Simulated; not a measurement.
Reaction (cleavage of the Si–Si bond): `BN([SiH3])[SiH2][SiH3]` + `C[SiH](O)O` → `C[SiH](O)O[SiH3]` + `BN([SiH3])[SiH3]`

Computed with an electronic-structure code on PBE0-D4/def2-TZVP structures; ΔE is electronic, products minus reactants. CBS: MP2 limit from def2 TZ/QZ plus the TZ coupled-cluster correction, frozen cores. DFT in def2-TZVPP. Each species was taken in one conformer, which may not be the lowest.

`BN([SiH3])[SiH2][SiH3]`:

Cartesian coordinates in Å:
```
B 0.300 -1.176 -1.152
N -0.218 -0.771 0.091
Si -1.256 -1.857 1.002
Si 0.112 0.828 0.752
Si 1.059 2.259 -0.836
H 0.062 -2.274 -1.572
H 0.981 -0.423 -1.794
H -1.053 -1.583 2.449
H -2.683 -1.609 0.673
H -0.903 -3.261 0.689
H 1.001 0.697 1.940
H -1.178 1.391 1.245
H 1.132 3.615 -0.222
H 2.433 1.835 -1.210
H 0.212 2.330 -2.055
```

`C[SiH](O)O`:

Cartesian coordinates in Å:
```
C -1.087 -0.712 0.390
Si 0.465 -0.018 -0.346
O 0.005 1.382 -1.084
O 1.646 0.230 0.773
H -1.538 -0.004 1.091
H -1.822 -0.921 -0.390
H -0.881 -1.641 0.926
H 1.108 -0.938 -1.317
H 0.675 1.855 -1.580
H 1.428 0.766 1.537
```

`C[SiH](O)O[SiH3]`:

```xyz
13

C    -1.134   -1.694   -0.698
Si    0.358   -0.634   -0.408
O     1.414   -1.317    0.649
O    -0.177    0.812    0.142
Si    0.308    2.310    0.582
H    -1.704   -1.831    0.226
H    -0.846   -2.679   -1.072
H    -1.798   -1.230   -1.431
H     1.161   -0.422   -1.635
H     1.076   -1.632    1.489
H     0.727    2.315    2.008
H    -0.834    3.241    0.407
H     1.448    2.762   -0.259
```

`BN([SiH3])[SiH3]`:

Z-matrix (Å, degrees):
```
Si
N 1 1.751
H 1 1.486 2 109.8
H 1 1.481 2 108.6 3 120.7
H 1 1.486 2 109.8 3 -118.7
Si 2 1.756 1 120.4 3 59.2
B 2 1.409 1 122.4 3 -120.9
H 6 1.483 2 110.5 1 -119.3
H 6 1.487 2 107.5 1 -0.1
H 6 1.483 2 110.5 1 119.2
H 7 1.198 2 120.6 1 0.0
H 7 1.203 2 119.0 1 -180.0
```

CCSD(T)/CBS gives -103.2 kJ/mol.

(1) Another level gave -103.0 kJ/mol. Which?
A. r2SCAN-D4/def2-TZVPP
B. PBE/def2-TZVPP
C. HF/def2-TZVPP
D. CCSD(T)/def2-TZVPP

Largest T1 diagnostic among the species: 0.013.

Results:

(1) D. CCSD(T)/def2-TZVPP -103.0, PBE -76.7, HF/def2-TZVPP -137.0, r2SCAN-D4 -96.0 kJ/mol.

The D4 term adds +3.3 kJ/mol with B3LYP and +1.8 kJ/mol with PBE0; it sums over pairs of atoms, weighted by their polarisabilities, and B3LYP, whose exchange is more repulsive, gets the larger term. From PBE to PBE0 (25 % exact exchange), in def2-TZVPP and without D4, ΔE moves by −9.3 kJ/mol.

B3LYP here is the variant with VWN-RPA as its local correlation; programs differ in this.

CCSD(T)/CBS has its own doubt, a few kJ/mol and more with outer-core shells, so smaller differences from it don't rank the levels.

Wall times of runs on species here (10 to 15 atoms): PBE0-D4/def2-TZVPP single point (4 runs), 1.9 to 6 s each; r2SCAN-D4/def2-TZVPP single point (4 runs), 3.2 to 8.5 s each; PBE0-D4/def2-TZVP relaxation (4 runs), 21 s to 1.9 min each; PBE0-D4/def2-TZVP vibrational analysis (4 runs), 1.9 to 5.3 min each; CCSD(T)/def2-TZVPP single point (4 runs), 39 s to 19 min each. They ran on 2 to 4 threads of Arm Neoverse N1 or Arm Neoverse V1 (where recorded). Some hosts were shared with other jobs. The program was a development build.
